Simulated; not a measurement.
Two structures of CH4Cl4Si, singlet, reached by relaxing down either side of one saddle point (PBE0-D4/def2-TZVP). Energies are electronic, without zero-point energy. Program: an electronic-structure code. Basis: def2-TZVPP and def2-QZVPP. Cores are frozen in the correlated methods. Extrapolation: Hartree–Fock as exp(−7.88 √X), correlation as X^−2.97. First:

| atom | x (Å) | y (Å) | z (Å) |
| --- | --- | --- | --- |
| Si1 | -1.7533 | 0.7018 | -1.3652 |
| Cl2 | -1.9918 | -0.7682 | 0.0018 |
| Cl3 | 0.2130 | 0.9442 | -1.7644 |
| Cl4 | -2.5101 | 2.4286 | -0.6356 |
| Cl5 | -2.7283 | 0.2028 | -3.0644 |
| H6 | 0.7920 | -0.5433 | 1.8508 |
| C7 | 1.7547 | -0.7022 | 1.3661 |
| H8 | 2.4323 | -1.2035 | 2.0567 |
| H9 | 1.6147 | -1.3194 | 0.4792 |
| H10 | 2.1769 | 0.2592 | 1.0751 |

Second:

Si1  (0.033, 0.688, -0.835)
Cl2  (-2.109, -1.455, 1.993)
Cl3  (1.002, 1.516, -2.423)
Cl4  (-1.069, 2.130, 0.084)
Cl5  (-1.275, -0.713, -1.580)
H6  (-2.149, -1.301, 0.718)
C7  (1.213, -0.098, 0.333)
H8  (0.667, -0.539, 1.171)
H9  (1.780, -0.879, -0.177)
H10  (1.908, 0.652, 0.717)
(Å)

(1) Which bonds change from the first to the second?

(2) Give the saddle point's structure and its height above each. (An estimate is asked for; the value comes from the calculation.)

No T1 diagnostic of these runs exceeds 0.010.

Results:

(1) SiCl₄ ([Cl][Si]([Cl])([Cl])[Cl]) + CH₄ → CH₃Cl₃Si ([CH3][Si]([Cl])([Cl])[Cl]) + HCl; bonds formed: Si1–C7, Cl2–H6; bonds broken: Si1–Cl2, H6–C7.

(2) Computed: 302.3 kJ/mol above the first and 232.0 kJ/mol above the second (CCSD(T) at an estimated basis limit (MP2 extrapolated from triple and quadruple zeta, plus CCSD(T) − MP2 in triple zeta)).
Si1  (-0.600, 0.410, -0.636)
Cl2  (-1.941, -0.790, 1.021)
Cl3  (0.889, 1.293, -1.822)
Cl4  (-1.512, 2.117, -0.018)
Cl5  (-1.379, -0.828, -2.047)
H6  (-0.268, -0.589, 0.839)
C7  (0.946, -0.354, 0.577)
H8  (1.000, -0.976, 1.485)
H9  (1.467, -0.888, -0.213)
H10  (1.398, 0.606, 0.815)
(Å)

Labels in which every atom is bracketed show which atoms are joined, not bond orders.

For scale, one of the runs: CCSD(T)/def2-TZVPP, 297 basis functions, launched by `dft run in.yaml --threads 8 --pin off --events-out ev --progress --plain --max-ram 19148MiB`. The run took 11 min on 8 CPU threads of an AMD EPYC (shared host), with 8.9 GiB of host memory at its peak.
